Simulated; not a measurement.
All-electron atom: the einsteinium ion Es2+ in [Rn] 5f10 7p1 (not the ground configuration).

Method: non-relativistic Kohn-Sham, PBE, spin-polarised, spherical densities, point nucleus; open shells are filled with parallel spins first (spin-orbit coupling, left out, can overturn this in heavy ions); relativity is left out, which matters for an element this heavy; computed with a radial shooting solver on a logarithmic mesh with Libxc functionals.

Energy parts (eV):
| part | energy |
|---|---|
| total | -831267.81 |
| kinetic | 831113.48 |
| electron-nucleus | -1970569.87 |
| Hartree | 321543.29 |
| exchange-correlation | -13354.71 |

Orbitals (lengths in bohr, moments of r in powers of bohr; r(max) is where P^2 peaks):
orbital  occ.  eigenvalue (eV)   r(max)
1s up       1        -117007.7  0.01014
1s down     1        -117007.7  0.01014
2s up       1        -20613.30  0.05475
2s down     1        -20613.24  0.05475
2p up       3        -19994.58  0.04233
2p down     3        -19994.54  0.04233
3s up       1        -5333.274   0.1473
3s down     1        -5332.466   0.1473
3p up       3        -5025.589   0.1378
3p down     3        -5024.844   0.1378
3d up       5        -4450.636   0.1070
3d down     5        -4450.086   0.1070
4s up       1        -1409.256   0.3181
4s down     1        -1408.954   0.3181
4p up       3        -1263.434   0.3141
4p down     3        -1263.110   0.3142
4d up       5        -990.5273   0.3006
4d down     5        -990.1368   0.3006
4f up       7        -609.4012   0.2512
4f down     7        -608.7819   0.2513
5s up       1        -324.0834   0.6415
5s down     1        -321.5738   0.6408
5p up       3        -264.9082   0.6571
5p down     3        -262.3206   0.6564
5d up       5        -159.9103   0.6947
5d down     5        -157.1910   0.6937
6s up       1         -59.0317    1.367
6s down     1         -57.4573    1.376
6p up       3         -42.2646    1.489
6p down     3         -40.9937    1.501
5f up       7         -36.1060   0.8074
5f down     3         -33.5057   0.8066
7p up       1         -12.1560    3.896

The highest occupied level is 7p up at -12.156 eV. Summed over all electrons, <r^2> = 70.84 bohr^2, which gives a Langevin (diamagnetic) susceptibility term of -56.1 x 10^-6 cm^3/mol. Spin moment in Bohr magnetons: 5.

Time and hardware: the calculation behind this took 0.3 s of wall time on one thread (processor not recorded).
